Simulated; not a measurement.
# A geometry optimisation of CH7AlBN+ with PBE0-D3(BJ)/def2-SVP

The starting geometry of this gas-phase doublet was optimised with GFN2-xTB.

```xyz
11

C     0.7030   -1.2082    1.0602
Al    0.8523    0.0626   -0.4399
B     1.1889    1.4818   -1.9880
N    -0.1606    0.6923   -2.0284
H     1.1609    2.5734   -1.5476
H     2.0515    1.1090   -2.6975
H    -0.2839    0.1229   -2.8664
H    -0.9893    1.2833   -1.9485
H    -0.2234   -1.0784    1.6344
H     1.5509   -1.0321    1.7381
H     0.7467   -2.2527    0.7264
```

Problem. Where would you expect an optimisation with PBE0-D3(BJ)/def2-SVP to take it?

Solution. A bond breaks, giving a structure given below by its coordinates. Contacts that open: Al2–B3 (2.13 → 2.83 Å).

The energy falls by 0.22 eV over 22 steps:

| step | E − E(last) (eV) |
| --- | --- |
| 1 | 0.222 |
| 3 | 0.070 |
| 6 | 0.025 |
| 8 | 0.018 |
| 10 | 0.015 |
| 13 | 0.002 |
| 15 | 0.000 |
| 17 | 0.000 |
| 20 | 0.000 |
| 22 | 0.000 |

Final geometry (Å):

```xyz
11

C     0.5665   -1.2079    0.9707
Al    1.4837    0.1745   -0.0382
B     1.0173    1.6950   -2.3805
N     0.2520    0.6472   -1.6820
H     0.8438    2.8300   -2.0334
H     1.8228    1.3402   -3.1954
H     0.1186   -0.2262   -2.2038
H    -0.6499    0.9428   -1.2919
H    -0.4150   -0.8359    1.3124
H     1.1524   -1.5110    1.8512
H     0.4048   -2.0946    0.3336
```

Frequencies at the end are all real (lowest 38 cm⁻¹). Open shells are spin-unrestricted. Run with an electronic-structure code, 83 s on 2 threads of Arm Neoverse V1 (shared host).
